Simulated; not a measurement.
Initial-state core-level shifts of the californium ion Cf+ when its valence configuration changes from [Rn] 5f10 7s1. All-electron calculation, Dirac Kohn-Sham, PBE, spin-unpolarised, spherical densities, point nucleus; open shells fill j = l - 1/2 first. Program: a radial shooting solver on a logarithmic mesh with Libxc functionals. Shifts are changes of the shell-averaged eigenvalues in eV (positive: less bound).

\begin{tabular}{lrrrr}
valence & 1s & 2s & 3s & 5s \\ \hline
5f10 6d1 & +1.037 & +1.088 & +1.064 & +1.078 \\
5f11 & +4.956 & +5.186 & +5.403 & +5.433 \\
5f9 7s2 & -6.093 & -6.402 & -6.697 & -6.642 \\
5f10 7p1 & -1.133 & -1.121 & -1.112 & -1.118 \\
5f9 6d1 7s1 & -4.642 & -4.882 & -5.206 & -5.147 \\
5f9 7s1 7p1 & -7.194 & -7.497 & -7.786 & -7.734 \\
5f10 6d0.5 7p0.5 & -0.014 & +0.019 & +0.010 & +0.014 \\
5f9.5 7s1 7p0.5 & -3.501 & -3.642 & -3.776 & -3.763 \\
5f10 7s0.5 7p0.5 & -0.572 & -0.566 & -0.561 & -0.564 \\
\end{tabular}

Cost: 10 timed runs behind this needed 0.22 to 0.33 s of wall time each (median 0.25 s), on one thread (processor not recorded).
